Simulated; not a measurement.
**Molecular dynamics of H5NO3Ti**

Input file:

```yaml
crystal:
  periodic: [false, false, false]
  atoms:
    - { symbol: Ti, position_ang: [-0.038698, -0.037372, 0.107641] }
    - { symbol: "N", position_ang: [-0.055512, -0.037959, 1.995382] }
    - { symbol: H, position_ang: [-0.732597, 0.483816, 2.562525] }
    - { symbol: H, position_ang: [0.745623, -0.305225, 2.57741] }
    - { symbol: O, position_ang: [1.685247, -0.019727, -0.451599] }
    - { symbol: H, position_ang: [2.111039, -0.710141, -0.98877] }
    - { symbol: O, position_ang: [-0.977233, 1.400214, -0.473218] }
    - { symbol: H, position_ang: [-1.778511, 1.366274, -1.023852] }
    - { symbol: O, position_ang: [-0.835293, -1.542223, -0.510376] }
    - { symbol: H, position_ang: [-1.216264, -2.246157, 0.041957] }
basis:
  gaussian: { orbitals: def2-SVP }
hamiltonian:
  xc: pbe
  dispersion: d4
md:
  timestep: 1.0
  n_steps: 150
  ensemble: nve
  temperature: 300.0
  initial_velocities: maxwell_boltzmann
  seed: 126435
  masses: [{ species: H, mass: 2.014 }]
```

Launched with:

```bash
$ dft run input.yaml --threads 2 --pin off --max-ram 3072MiB --backend cpu --events-out ev --progress --plain --runs-dir out
```

It starts from a relaxed structure.

Output, in part (step lines, the closing report, with atoms numbered from 0):

```
md step     0: t =     0.00 fs  T =   300.0 K  F+E_penalty+E_count = -30810.48809061 eV  E_kin = 0.310224 eV  conserved = -30810.17786662 eV  (32 SCF iters)
[... lines left out ...]
Total energy: -30810.32071035 eV, -1132.2584021198 hartree
Atom 0 at    -0.006864    -0.118744     0.105497 Å, force    -1.319791    -0.194881    -0.211572 eV/Å
Atom 1 at    -0.003380    -0.040398     1.969811 Å, force     0.328943     1.125701     0.810712 eV/Å
Atom 2 at     0.103250     0.895445     2.432367 Å, force    -0.081577    -0.716388    -0.396624 eV/Å
Atom 3 at    -0.269492    -0.709075     2.692268 Å, force    -0.062502    -0.289247    -0.002590 eV/Å
Atom 4 at     1.620706     0.149174    -0.613762 Å, force     0.465765    -0.175992    -0.257541 eV/Å
Atom 5 at     2.422357     0.548045    -0.236532 Å, force    -0.010818    -0.064439     0.015622 eV/Å
Atom 6 at    -1.003208     1.278713    -0.432742 Å, force    -0.138214     0.239001     0.005024 eV/Å
Atom 7 at    -0.960796     1.924790    -1.157871 Å, force     0.137838    -0.109010     0.041709 eV/Å
Atom 8 at    -0.936128    -1.628553    -0.324564 Å, force    -0.229647    -0.126466    -0.572405 eV/Å
Atom 9 at    -1.765127    -1.810429    -0.841566 Å, force     0.910003     0.311721     0.567664 eV/Å
Dipole moment:     0.013887     0.302587     0.074759 e Å
```

The steps, from the saved trajectory:

| time (fs) | T (K) | potential energy less start (eV) | conserved less start (meV/atom) |
| --- | --- | --- | --- |
| 0 | 300 | 0.000 | 0.00 |
| 5 | 260 | 0.043 | 0.11 |
| 10 | 206 | 0.100 | 0.23 |
| 15 | 184 | 0.122 | 0.21 |
| 20 | 175 | 0.130 | 0.09 |
| 25 | 165 | 0.140 | 0.04 |
| 30 | 145 | 0.161 | 0.11 |
| 35 | 130 | 0.177 | 0.19 |
| 40 | 131 | 0.176 | 0.21 |
| 45 | 159 | 0.147 | 0.13 |
| 50 | 155 | 0.151 | 0.08 |
| 55 | 136 | 0.170 | 0.09 |
| 60 | 143 | 0.163 | 0.12 |
| 65 | 152 | 0.155 | 0.16 |
| 70 | 160 | 0.147 | 0.17 |
| 75 | 170 | 0.136 | 0.15 |
| 80 | 183 | 0.122 | 0.13 |
| 85 | 203 | 0.101 | 0.11 |
| 90 | 219 | 0.084 | 0.08 |
| 95 | 204 | 0.100 | 0.10 |
| 100 | 161 | 0.145 | 0.17 |
| 105 | 161 | 0.146 | 0.18 |
| 110 | 170 | 0.136 | 0.15 |
| 115 | 176 | 0.129 | 0.08 |
| 120 | 184 | 0.121 | 0.07 |
| 125 | 181 | 0.124 | 0.17 |
| 130 | 188 | 0.118 | 0.23 |
| 135 | 195 | 0.110 | 0.16 |
| 140 | 188 | 0.117 | 0.04 |
| 145 | 156 | 0.149 | 0.04 |
| 150 | 140 | 0.167 | 0.16 |

All steps were run. The conserved energy stayed within 0.24 meV per atom of its start (net change 0.16 meV per atom), so the integration is sound. A run of 0.15 ps of so small a system gives no equilibrium averages.

The same pairs are bonded in the first frame and the last. Pairs count as bonded within 1.25 times the sum of covalent radii (0.12 Å more for H–H).

Last frame:

```xyz
10
Properties=species:S:1:pos:R:3
Ti -0.007 -0.119 0.105
N -0.003 -0.040 1.970
H 0.103 0.895 2.432
H -0.270 -0.709 2.692
O 1.621 0.149 -0.614
H 2.422 0.548 -0.236
O -1.003 1.279 -0.433
H -0.961 1.925 -1.158
O -0.936 -1.629 -0.325
H -1.765 -1.810 -0.842
```

Time of the run: 3.3 min on 2 threads of Intel(R) Xeon(R) 6975P-C (Granite Rapids) (shared host), peak memory 0.18 GiB.
